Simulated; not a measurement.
Kinetic energies: the exact non-interacting value of the Kohn-Sham orbitals and orbital-free approximations, in hartree. Species: Si10+ [He] 2s2; Hs+ [Rn] 5f14 6d5 7s2; Se+ [Ar] 3d10 4s2 4p3; Ti4+ [Ar]. Calculated with a radial shooting solver on a logarithmic mesh with Libxc functionals: non-relativistic Kohn-Sham, exchange-only LDA, spin-polarised, spherical densities, point nucleus. Every spin shell is full or empty, so the densities are truly spherical. Functionals are evaluated on that one density, not self-consistently.

functional        Si10+      Hs+      Se+     Ti4+
exact           222.461  37535.1  2394.77  842.294
Thomas-Fermi     198.03    35967   2250.6   784.40
von Weizsacker   195.06    12001   1131.2   465.76
TF + vW          393.10    47968   3381.7   1250.2
TF + vW/5        237.04    38367   2476.8   877.55
LC94             219.83    37551   2394.5   842.35
revAPBEK         221.57    37599   2401.7   845.78
Thakkar          220.20    37215   2382.6   839.65
Pearson          210.90    37255   2367.5   830.33
PG1              315.69    41682   2815.6   1024.8
DePristo-Kress   217.14    37461   2391.9   841.90
Ernzerhof        223.98    37367   2384.7   840.50

Time and hardware: 4 timed runs behind this needed 0.09 to 0.4 s of wall time each, on one thread (processor not recorded).
